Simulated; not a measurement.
Consider the redistribution: `B[SiH](F)CC` + `[OH][Al]1[CH2][NH]1` → `[BH2][Al]1[CH2][NH]1` + `CC[SiH](O)F`.

Gas-phase electronic energies from the program, PBE0-D4/def2-TZVP geometries. CCSD(T)/CBS adds triple-zeta CCSD(T) − MP2 to the extrapolated MP2 energy (def2 sets, frozen cores). Each species was taken in one conformer, which may not be the lowest.

```tsv
species	HF/CBS(def2) energy (Eh)
`B[SiH](F)CC`	-493.60563
`[OH][Al]1[CH2][NH]1`	-411.53272
`[BH2][Al]1[CH2][NH]1`	-361.80858
`CC[SiH](O)F`	-543.33059
```

**Question.** Work out ΔE.

**Answer.** ΔE = (-361.80858) + (-543.33059) − (-493.60563) − (-411.53272) = -0.00082 Eh = -0.02 eV. CCSD(T)/CBS gives +0.02 eV.

Largest T1 diagnostic among the species: 0.016.

Wall-clock times of runs on species here: PBE0-D4/def2-TZVP vibrational analysis (3 runs), 87 s to 2.9 min each. They ran on 2 to 4 threads of Arm Neoverse V1 or Arm Neoverse V2. Shared hosts; development build.
